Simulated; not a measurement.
Reactions of `CCCBO`.

Computed with an electronic-structure code on PBE0-D4/def2-TZVP structures; ΔE is electronic, products minus reactants. CCSD(T)/CBS is the MP2 limit (def2-TZVPP, def2-QZVPP) plus CCSD(T) − MP2 in def2-TZVPP, frozen cores. This one scheme is used for every species. For Br, Ge outer-core shells are correlated without core-valence functions, which leaves a few kJ/mol of doubt a bond. Scalar relativity is left out up to krypton. Each species was taken in one conformer, which may not be the lowest.

| reaction | CCSD(T)/CBS(def2) (kJ/mol) |
| --- | --- |
| `CCCBO` + `BCC(C)O` → `BCBO` + `CCCC(C)O` | ? |
| `CCCBO` + NH₃ → `NBO` + `CCC` | -112 |
| `CCCBO` + `[CH3][GeH3]` → `C[CH2][GeH2][CH3]` + `CBO` | ? |
| `CCCBO` + `[NH2][AlH2]` → `OB[NH][AlH2]` + `CCC` | -101 |
| `CCCBO` + `N#CCBr` → `OBCBr` + `CCCC#N` | -35 |
| `CCCBO` + `[AlH2][SH]` → `CCC[S][AlH2]` + `BO` | ? |
| `CCCBO` + `BCCl` → `BC(Cl)BO` + `CCC` | -31 |
| `CCCBO` + CH₃SH → `CSBO` + `CCC` | -72 |
| `CCCBO` + `CC(=N)S` → `CC(=N)SBO` + `CCC` | -65 |
| `CCCBO` + `CN[SiH2]N` → `CN[SiH2]NC` + `CCBO` | 45 |

(1) Fill in the missing values. (Estimate.)

Largest T1 diagnostic: 0.014, for `CC(=N)SBO`.

## Answers

(1) Computed: `CCCBO` + `BCC(C)O` → `BCBO` + `CCCC(C)O`: -19.7 kJ/mol; `CCCBO` + `[CH3][GeH3]` → `C[CH2][GeH2][CH3]` + `CBO`: -31.6 kJ/mol; `CCCBO` + `[AlH2][SH]` → `CCC[S][AlH2]` + `BO`: +56.2 kJ/mol.

Wall-clock times of runs on species here (4 to 18 atoms): PBE0-D4/def2-TZVPP single point (27 runs), 0.35 to 5.5 s each on 2 to 4 threads, plus one NVIDIA H100 GPU for one of the runs; PBE0-D4/def2-TZVP vibrational analysis (20 runs), 7.5 s to 4 min each on 2 to 4 threads. They ran on various AMD EPYC, Arm Neoverse and Intel Xeon processors (where recorded). Some hosts and some GPUs were shared, so the times are rough. The program was a development build.
